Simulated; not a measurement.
InMe2Cl (C2H6ClIn). Total charge 0; singlet. Geometry PBE0-D4/def2-SVP.

| atom | x (Å) | y (Å) | z (Å) |
| --- | --- | --- | --- |
| In1 | -0.248 | 0.341 | 0.208 |
| C2 | -0.507 | -1.539 | 1.215 |
| H3 | 0.453 | -1.870 | 1.638 |
| H4 | -0.859 | -2.304 | 0.508 |
| H5 | -1.240 | -1.419 | 2.023 |
| C6 | 0.837 | 1.085 | -1.492 |
| H7 | 0.459 | 0.612 | -2.410 |
| H8 | 1.907 | 0.850 | -1.393 |
| H9 | 0.703 | 2.172 | -1.560 |
| Cl10 | -1.505 | 2.073 | 1.262 |

In the def2 sets In takes a core potential; there is no spin–orbit coupling.

Q: Estimate the orbital energies around the gap (eV) with BLYP-D4/def2-TZVP, r2SCAN-D4/def2-TZVP, PBE0-D4/def2-TZVP, r2SCAN0-D4/def2-TZVP, BHLYP-D4/def2-TZVP.

A: 
| orbital | BLYP-D4/def2-TZVP | r2SCAN-D4/def2-TZVP | PBE0-D4/def2-TZVP | r2SCAN0-D4/def2-TZVP | BHLYP-D4/def2-TZVP |
| --- | --- | --- | --- | --- | --- |
| HOMO−9 | -16.54 | -17.54 | -19.02 | -19.57 | -21.18 |
| HOMO−8 | -9.90 | -10.38 | -11.52 | -11.77 | -12.96 |
| HOMO−7 | -9.87 | -10.35 | -11.50 | -11.75 | -12.95 |
| HOMO−6 | -9.78 | -10.23 | -11.39 | -11.64 | -12.85 |
| HOMO−5 | -9.76 | -10.22 | -11.36 | -11.61 | -12.80 |
| HOMO−4 | -9.75 | -10.21 | -11.29 | -11.49 | -12.51 |
| HOMO−3 | -7.07 | -7.54 | -8.51 | -8.72 | -9.71 |
| HOMO−2 | -7.02 | -7.48 | -8.47 | -8.68 | -9.56 |
| HOMO−1 | -6.75 | -7.25 | -8.27 | -8.50 | -9.49 |
| HOMO | -6.19 | -6.62 | -7.57 | -7.75 | -8.64 |
| LUMO | -1.90 | -1.68 | -1.21 | -1.07 | -0.58 |
| LUMO+1 | -1.41 | -1.12 | -0.59 | -0.39 | 0.12 |
| LUMO+2 | -0.10 | 0.38 | 0.53 | 0.85 | 1.04 |
| LUMO+3 | 0.25 | 0.97 | 0.88 | 1.33 | 1.30 |
| LUMO+4 | 1.13 | 1.77 | 1.67 | 2.07 | 2.10 |
| LUMO+5 | 1.35 | 2.03 | 2.12 | 2.55 | 2.78 |

Wall time of the runs with 10 atoms in the input: BLYP-D4/def2-TZVP single point, 3.2 s; BHLYP-D4/def2-TZVP single point, 4.5 s; PBE0-D4/def2-TZVP single point, 7 s; r2SCAN-D4/def2-TZVP single point, 7.5 s; r2SCAN0-D4/def2-TZVP single point, 8 s. They ran on 2 threads of Arm Neoverse V1. Launch command: `dft run in.yaml --threads 2 --pin off --events-out ev --progress --plain --max-ram 4352MiB`. The times give a sense of scale, and aren't a controlled comparison. The hosts were shared, so the times are rough. The program was a development build.
